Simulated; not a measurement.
Program: an electronic-structure code. Geometries: PBE0-D4/def2-TZVP. ΔE: electronic, gas phase. CBS: MP2 limit from def2 TZ/QZ plus the TZ coupled-cluster correction, frozen cores. DFT in def2-TZVPP. B3LYP here is the variant with VWN-RPA as its local correlation; programs differ in this. For Se outer-core shells are correlated without core-valence functions, which leaves a few kJ/mol of doubt a bond. Scalar relativity is left out up to krypton. Each species was taken in one conformer, which may not be the lowest.

Reaction (redistribution): `N=C(N)[Se][SiH3]` + `C[SiH2][SiH2]O` → `O[SiH2][Se][SiH3]` + `C[SiH2]C(=N)N`

`N=C(N)[Se][SiH3]`:

```xyz
11

N     0.272    1.222    1.143
C     0.116    1.110   -0.104
N    -0.501    2.065   -0.850
Se    0.776   -0.342   -1.252
Si    0.172   -2.008    0.175
H     0.855    0.497    1.543
H    -0.936    1.794   -1.713
H    -0.935    2.810   -0.328
H     0.889   -1.886    1.471
H     0.583   -3.261   -0.504
H    -1.291   -2.000    0.419
```

`C[SiH2][SiH2]O`:

Z-matrix (Å, degrees):
```
C
Si 1 1.877
H 1 1.092 2 110.6
H 1 1.092 2 110.6 3 -119.6
H 1 1.092 2 111.0 3 120.2
Si 2 2.347 1 112.0 3 62.0
H 2 1.492 1 110.5 3 -59.5
H 2 1.494 1 109.8 3 -177.5
O 6 1.658 2 112.0 1 61.2
H 6 1.494 2 109.6 1 -175.1
H 6 1.486 2 110.9 1 -55.7
H 9 0.958 6 117.0 2 61.5
```

`O[SiH2][Se][SiH3]`:

```xyz
10

O     1.827   -1.321    1.033
Si    0.230   -0.964    1.139
Se   -0.177    1.277    1.048
Si   -0.773    1.235   -1.151
H     2.331   -0.905    0.331
H    -0.203   -1.473    2.456
H    -0.547   -1.587    0.034
H    -2.074    0.549   -1.344
H    -0.877    2.649   -1.587
H     0.262    0.540   -1.959
```

`C[SiH2]C(=N)N`:

Z-matrix (Å, degrees):
```
C
Si 1 1.858
H 1 1.092 2 108.8
H 1 1.092 2 111.4 3 120.4
H 1 1.092 2 110.7 3 -118.5
C 2 1.901 1 109.8 3 52.4
H 2 1.488 1 111.9 3 -67.4
H 2 1.495 1 112.0 3 172.3
N 6 1.368 2 118.2 1 150.6
N 6 1.278 2 115.1 1 -33.1
H 9 1.008 6 119.4 2 -173.5
H 9 1.005 6 119.3 2 -19.7
H 10 1.024 6 112.4 2 -177.8
```

Task: Is it downhill or uphill in electronic energy at CCSD(T)/CBS, and by how much? (An estimate is asked.)

Result: the program gave: Downhill: ΔE = -102.2 kJ/mol.

Task: What do these levels give: PBE0-D4, B3LYP-D4, ωB97X-V, PBE, B3LYP, MP2/def2-TZVPP, CCSD(T)/def2-TZVPP, HF/def2-QZVPP, SCS-MP2/def2-QZVPP, HF/CBS(def2), MP2/CBS(def2), CCSD/CBS(def2)? (An estimate is asked.)

Result: The calculation gave: PBE0-D4 -91.0, B3LYP-D4 -93.2, ωB97X-V -97.8, PBE -81.2, B3LYP -92.8, MP2/def2-TZVPP -101.8, CCSD(T)/def2-TZVPP -96.5, HF/def2-QZVPP -114.3, SCS-MP2/def2-QZVPP -104.2, HF/CBS(def2) -114.3, MP2/CBS(def2) -107.5, CCSD/CBS(def2) -105.6 kJ/mol.

Largest T1 diagnostic among the species: 0.013.

From PBE to PBE0 (25 % exact exchange), in def2-TZVPP and without D4, ΔE moves by −9.6 kJ/mol. In def2-TZVPP, CCSD(T) changes the Hartree–Fock value by +17.2 kJ/mol (the triples alone add +3.4 kJ/mol) and MP2 changes it by +11.9 kJ/mol.

Wall-clock times of runs on species here (10 to 13 atoms): PBE0-D4/def2-TZVPP single point (4 runs), 2.7 to 14 s each; B3LYP-D4/def2-TZVPP single point (4 runs), 4 to 19 s each; wB97X-V/def2-TZVPP single point (4 runs), 6.5 to 26 s each; PBE0-D4/def2-TZVP relaxation (3 runs), 30 s to 3.5 min each; PBE0-D4/def2-TZVP vibrational analysis, 2.2 min; CCSD(T)/def2-TZVPP single point (4 runs), 86 s to 7 min each. They ran on 4 threads of various Arm Neoverse and Intel Xeon processors. The hosts were shared, so the times are rough. The program was a development build.
